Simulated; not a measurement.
The numbers below are computed, except where a source is named.
How relativity changes the ionisation of the neptunium ion Np2+ ([Rn] 5f5) to Np3+ ([Rn] 5f4). Spin-unpolarised spherical Kohn-Sham, PBE, point nucleus unless stated (finite: rms radius 5.7436 fm), a radial shooting solver on a logarithmic mesh with Libxc functionals. A level marked "c x" has the speed of light scaled by that factor and shares open shells by 2j + 1; other Dirac levels either fill j = l - 1/2 first or share by 2j + 1.

| level | E(Np2+) (hartree) | E(Np3+) (hartree) | IE (eV) | HOMO | <r> HOMO (bohr) |
|---|---|---|---|---|---|
| non-rel. | -26335.2219 | -26334.2618 | 26.126 | 5f | 1.297 |
| scalar-rel. | -28766.7069 | -28765.9508 | 20.575 | 5f | 1.456 |
| scalar-rel., finite nucleus | -28747.6811 | -28746.9247 | 20.583 | 5f | 1.455 |
| Dirac, 2j+1 shares | -28878.7894 | -28878.0413 | 20.355 | 5f7/2 | 1.487 |
| Dirac, low j first | -28878.8832 | -28878.1253 | 20.625 | 5f5/2 | 1.448 |
| Dirac, 2j+1 shares, finite nucleus | -28859.3736 | -28858.6253 | 20.364 | 5f7/2 | 1.486 |
| Dirac, c x 2 | -26852.2865 | -26851.3815 | 24.625 | 5f7/2 | 1.334 |
| Dirac, c x 5 | -26414.1834 | -26413.2322 | 25.884 | 5f7/2 | 1.302 |
| Dirac, c x 100 | -26335.4176 | -26334.4575 | 26.125 | 5f7/2 | 1.297 |

NIST Atomic Spectra Database: 19.7 eV (semi-empirical). The relativistic part of the total energy of Np2+ is -2524 hartree (Dirac, 2j+1 shares, finite nucleus), 9.6 % of the non-relativistic value. Spin polarisation and multiplet splitting of open shells are left out at every level.

Beside tabulated values, note that relativity, absent from the non-relativistic runs, is large for the heavy elements, and spin-unpolarised runs miss the spin-polarisation part of the exchange energy of open shells, and scalar-relativistic runs lack spin-orbit coupling.

Run times: 18 timed runs behind this took 0.16 to 0.28 s of wall time each (median 0.24 s), on one thread (processor not recorded).
